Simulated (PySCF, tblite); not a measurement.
Isomers of C5H13NOSi2, one GFN2-xTB conformer each. Single-point energies are computed at PBE0/pcSseg-1 (PySCF, gas phase, no added dispersion term), electronic only.

Question: Rank them by PBE0/pcSseg-1 energy, lowest first (kJ/mol).
A. `[CH2:1]=[CH:2][CH2:3][CH2:4][C:5](=[O:6])[Si@H:7]([NH2:8])[SiH3:9]` with C1–C2–C3–C4 -119°, C2–C3–C4–C5 68°, C3–C4–C5–O6 54°, C4–C5–Si7–N8 -159°, C5–Si7–N8–H -16° and -160°
B. `[CH3:1][Si@@H:2]([SiH3:3])[CH2:4][O:5][CH2:6][CH2:7][C:8]#[N:9]` with C1–Si2–C4–O5 -158°, Si2–C4–O5–C6 169°, C4–O5–C6–C7 76°, O5–C6–C7–C8 176°
C. `[H]/[N:6]=[CH:5]/[C:4]([CH2:3][O:2][CH3:1])=[CH:7]\[SiH2:8][SiH3:9]` with C1–O2–C3–C4 180°, O2–C3–C4–C5 179°, C3–C4–C5–N6 1°, C4–C7–Si8–Si9 -61°
D. `[CH2:1]=[C:2]([SiH2:3][NH2:4])[C:5](=[O:6])[CH2:7][CH2:8][SiH3:9]` with C1–C2–Si3–N4 13°, C2–Si3–N4–H 53° and -170°, C1–C2–C5–O6 155°, C2–C5–C7–C8 -157°, C5–C7–C8–Si9 -43°
E. `[CH:1]#[C:2][Si@:3]([NH2:4])([SiH3:5])[CH2:6][CH2:7][O:8][CH3:9]` with C2–Si3–N4–H -74° and 65°, C2–Si3–C6–C7 68°, Si3–C6–C7–O8 52°, C6–C7–O8–C9 -174°
F. `[SiH3:1][CH2:2][C@H:3]1[CH:4]=[CH:5][O:6][SiH2:7][NH:8][CH2:9]1` with Si1–C2–C3–C4 62°, C2–C3–C4–C5 -158°, C4–C5–O6–Si7 -42°, C5–O6–Si7–N8 2°, O6–Si7–N8–C9 50°
G. `[CH2:1]=[N:2][C:3]1([O:4][CH2:5][SiH3:6])[CH2:7][SiH2:8][CH2:9]1` with C1–N2–C3–O4 164°, N2–C3–O4–C5 52°, C3–O4–C5–Si6 -51°
H. `[O:1]=[CH:2][C@@H:3]1[CH2:4][SiH2:5][C@H:6]([NH:7][SiH3:8])[CH2:9]1` with O1–C2–C3–C4 21°, Si5–C6–N7–Si8 103°, C2–C3–C4–Si5 -73°, C3–C4–Si5–C6 -22°, C4–Si5–C6–N7 119°, Si5–C6–C9–C3 29°
I. `[CH3:1][SiH2:2][NH:3][C:4](=[O:5])[CH2:6]/[CH:7]=[CH:8]\[SiH3:9]` with C1–Si2–N3–C4 66°, Si2–N3–C4–O5 1°, N3–C4–C6–C7 73°, C4–C6–C7–C8 -106°

Answer: I (0.0), F (1.1), H (72.9), D (75.7), A (102.4), B (144.5), E (176.7), C (233.2), G (255.5).

As drawn, the lowest has a C=O bond, an N–H bond and a C(=O)–N unit, which the highest lacks; the highest has a four-membered ring and a C=N bond, which the lowest lacks. Neighbours about 10 kJ/mol apart or less (C[SiH2]NC(=O)C/C=C\[SiH3] and [SiH3]C[C@H]1C=CO[SiH2]NC1; O=C[C@@H]1C[SiH2][C@H](N[SiH3])C1 and C=C([SiH2]N)C(=O)CC[SiH3]) can change places with a better method, another conformer or zero-point energy. GFN2-xTB itself gives, in the same order: 129.7, 0.0, 137.6, 209.3, 283.1, 328.3, 367.6, 367.4, 291.7. GFN2-xTB puts [SiH3]C[C@H]1C=CO[SiH2]NC1 lowest instead; measured from each level's own lowest isomer, the values differ by up to 190.9 kJ/mol (C#C[Si@](N)([SiH3])CCOC: 367.6 against 176.7).

Question: Which frontier levels, dipoles and rotational constants go with these structures?

Answer: 
```tsv
SMILES	HOMO (eV, PBE0/pcSseg-1)	LUMO (eV)	dipole (D)	A, B, C (MHz)
C[SiH2]NC(=O)C/C=C\[SiH3]	-7.36	-0.90	2.56	1861, 574.5, 512.8
[SiH3]C[C@H]1C=CO[SiH2]NC1	-6.62	0.55	2.17	2238, 682.6, 592.6
O=C[C@@H]1C[SiH2][C@H](N[SiH3])C1	-6.33	-1.02	2.64	1888, 798.3, 731.5
C=C([SiH2]N)C(=O)CC[SiH3]	-7.40	-2.04	4.71	2607, 569.5, 489.2
C=CCCC(=O)[Si@H](N)[SiH3]	-6.75	-1.33	1.19	1373, 855.7, 635.1
C[Si@@H]([SiH3])COCCC#N	-8.06	0.03	3.90	2406, 417.5, 371.8
C#C[Si@](N)([SiH3])CCOC	-7.31	0.00	2.03	1275, 859.2, 757.6
[H]/N=C/C(=C\[SiH2][SiH3])COC	-7.33	-1.65	0.46	1727, 539.6, 458.4
C=NC1(OC[SiH3])C[SiH2]C1	-6.93	-1.09	3.41	2333, 786.7, 690.1
```

Question: What happens when harmonic zero-point energies from GFN2-xTB frequencies are added?

Answer: 
```
                           SMILES  ZPE (kJ/mol)  electronic (kJ/mol)  with ZPE (kJ/mol)
        C[SiH2]NC(=O)C/C=C\[SiH3]         425.6                  0.0                0.0
       [SiH3]C[C@H]1C=CO[SiH2]NC1         436.6                  1.1               12.1
O=C[C@@H]1C[SiH2][C@H](N[SiH3])C1         435.0                 72.9               82.2
        C=C([SiH2]N)C(=O)CC[SiH3]         427.6                 75.7               77.7
        C=CCCC(=O)[Si@H](N)[SiH3]         429.6                102.4              106.4
          C[Si@@H]([SiH3])COCCC#N         428.9                144.5              147.8
          C#C[Si@](N)([SiH3])CCOC         434.1                176.7              185.2
    [H]/N=C/C(=C\[SiH2][SiH3])COC         422.8                233.2              230.3
         C=NC1(OC[SiH3])C[SiH2]C1         427.7                255.5              257.5
```

The zero-point energies span 13.8 kJ/mol. The lowest isomer stays, but the order above it changes.

Question: As an exercise, what shares would exp(−E/RT) give at 1000 K from these electronic energies alone (no entropy, no degeneracies)?

Answer: RT = 8.314 kJ/mol: C[SiH2]NC(=O)C/C=C\[SiH3] 53.4 %, [SiH3]C[C@H]1C=CO[SiH2]NC1 46.6 %, O=C[C@@H]1C[SiH2][C@H](N[SiH3])C1 under 0.1 %, C=C([SiH2]N)C(=O)CC[SiH3] under 0.1 %, C=CCCC(=O)[Si@H](N)[SiH3] under 0.1 %, C[Si@@H]([SiH3])COCCC#N under 0.1 %, C#C[Si@](N)([SiH3])CCOC under 0.1 %, [H]/N=C/C(=C\[SiH2][SiH3])COC under 0.1 %, C=NC1(OC[SiH3])C[SiH2]C1 under 0.1 %.

Wall times with 22 atoms in the input: PBE0/pcSseg-1 NMR shielding in PySCF (9 runs), 59 s to 2 min each. They ran on one thread of Arm Neoverse N1 or Arm Neoverse V1. Each time covers all that its run computed. The hosts were shared with other jobs.
